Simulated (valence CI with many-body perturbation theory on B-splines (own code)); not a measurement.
Values are calculated unless marked as measured or tabulated.
**Energy levels of Fm19+**

Level of theory: relativistic CI+MBPT: three valence electrons over a frozen Dirac-Fock core [Xe] 4f14 5d10, radial functions for each j: 8 s, 8 p, 9 d, 9 f, 6 g, 3 h, 2 i, with the one-electron correlation potential Σ1, the two-electron term Σ2, the three-electron term Σ3, Breit, model QED; selected CI, second order for the rest, scaled by the run's own slope (own B-spline code, finite nucleus).

No measured spectrum was set against this ion. As an estimate, terms of the open shell hold to a few per cent of their energy, and close levels can change places; configurations with another count of f electrons can be misplaced by thousands of cm⁻¹. Core correlation moves these levels by up to 16000 cm⁻¹, and in measured spectra 5 to 20 % of such shifts remained as error; rates that hang on mixing are uncertain with them.

Levels 46 to 71 of 71, with energies above the lowest level, (5f5/2 6s^2) J=5/2. "Leading %" is the weight of the configuration and term that name the level; weights of strongly mixed levels are sums over their largest components and can fall short. In the jj column 3d3/2^4 stands for four electrons in 3d with j = 3/2.

| No. | Configuration | Term | J | E (eV) | Leading % | Leading jj | Second component |
| --- | --- | --- | --- | --- | --- | --- | --- |
| 46 | 5f³ | ²G° | 7/2 | 46.173 | 50 | 5f5/2^2 5f7/2 (96 %) | 33 % 5f³ ⁴F° |
| 47 | 5f³ | ⁴I° | 15/2 | 46.839 | 45 | 5f5/2^2 5f7/2 (64 %) | 39 % 5f³ ²K° |
| 48 | 5f³ | ⁴G° | 7/2 | 47.017 | 65 | 5f5/2^2 5f7/2 (89 %) | 26 % 5f³ ⁴F° |
| 49 | 5f³ | ²H° | 11/2 | 47.765 | 45 | 5f5/2^2 5f7/2 (73 %) | 27 % 5f³ ²I° |
| 50 | 5f³ | ⁴D° | 3/2 | 47.913 | 39 | 5f5/2^2 5f7/2 (78 %) | 31 % 5f³ ²D° |
| 51 | 5f³ | ²K° | 13/2 | 47.942 | 64 | 5f5/2 5f7/2^2 (69 %) | 29 % 5f³ ⁴I° |
| 52 | 5f³ | ⁴D° | 1/2 | 47.946 | 50 | 5f5/2^2 5f7/2 (95 %) | 50 % 5f³ ²P° |
| 53 | 5f³ | ⁴D° | 5/2 | 48.013 | 39 | 5f5/2^2 5f7/2 (88 %) | 37 % 5f³ ²D° |
| 54 | 5f³ | ⁴F° | 9/2 | 48.046 | 46 | 5f5/2 5f7/2^2 (58 %) | 24 % 5f³ ²H° |
| 55 | 5f³ | ⁴G° | 9/2 | 48.937 | 56 | 5f5/2 5f7/2^2 (79 %) | 31 % 5f³ ²H° |
| 56 | 5f³ | ²G° | 7/2 | 49.070 | 47 | 5f5/2 5f7/2^2 (95 %) | 39 % 5f³ ⁴F° |
| 57 | 5f³ | ²L° | 15/2 | 49.147 | 54 | 5f5/2 5f7/2^2 (42 %) | 41 % 5f³ ⁴I° |
| 58 | 5f³ | ²D° | 3/2 | 49.423 | 35 | 5f5/2 5f7/2^2 (83 %) | 27 % 5f³ ⁴S° |
| 59 | 5f³ | ²H° | 11/2 | 49.426 | 71 | 5f5/2 5f7/2^2 (68 %) | 21 % 5f³ ²I° |
| 60 | 5f³ | ²D° | 5/2 | 50.103 | 73 | 5f5/2 5f7/2^2 (92 %) | 15 % 5f³ ⁴F° |
| 61 | 5f³ | ²H° | 9/2 | 50.603 | 56 | 5f5/2 5f7/2^2 (67 %) | 18 % 5f³ ⁴F° |
| 62 | 5f³ | ⁴G° | 11/2 | 50.645 | 53 | 5f5/2 5f7/2^2 (87 %) | 29 % 5f³ ²I° |
| 63 | 5f³ | ⁴D° | 1/2 | 50.649 | 50 | 5f5/2 5f7/2^2 (93 %) | 48 % 5f³ ²P° |
| 64 | 5f³ | ⁴D° | 7/2 | 50.915 | 84 | 5f5/2 5f7/2^2 (60 %) | 10 % 5f³ ²F° |
| 65 | 5f³ | ²I° | 13/2 | 51.129 | 88 | 5f5/2 5f7/2^2 (96 %) | 10 % 5f³ ²K° |
| 66 | 5f³ | ²D° | 3/2 | 51.325 | 42 | 5f5/2 5f7/2^2 (86 %) | 34 % 5f³ ⁴D° |
| 67 | 5f³ | ²L° | 17/2 | 51.599 | 100 | 5f5/2 5f7/2^2 (100 %) |  |
| 68 | 5f²6p | ⁴I° | 9/2 | 51.920 | 54 | 5f5/2^2 6p1/2 (95 %) | 31 % 5f²6p ²H° |
| 69 | 5f³ | ²F° | 5/2 | 51.954 | 48 | 5f5/2 5f7/2^2 (90 %) | 32 % 5f³ ⁴D° |
| 70 | 5f³ | ²K° | 15/2 | 52.130 | 56 | 5f7/2^3 (71 %) | 30 % 5f³ ²L° |
| 71 | 5f³ | ²G° | 9/2 | 52.215 | 55 | 5f7/2^3 (76 %) | 18 % 5f³ ²H° |

Where two levels of one J and parity lie close, their mixing, g and order are uncertain.

Time and hardware: the run behind this needed 2.7 min (wall time) on one thread of Intel Xeon at 2.3 GHz. The host was shared with other jobs, which can slow a run.
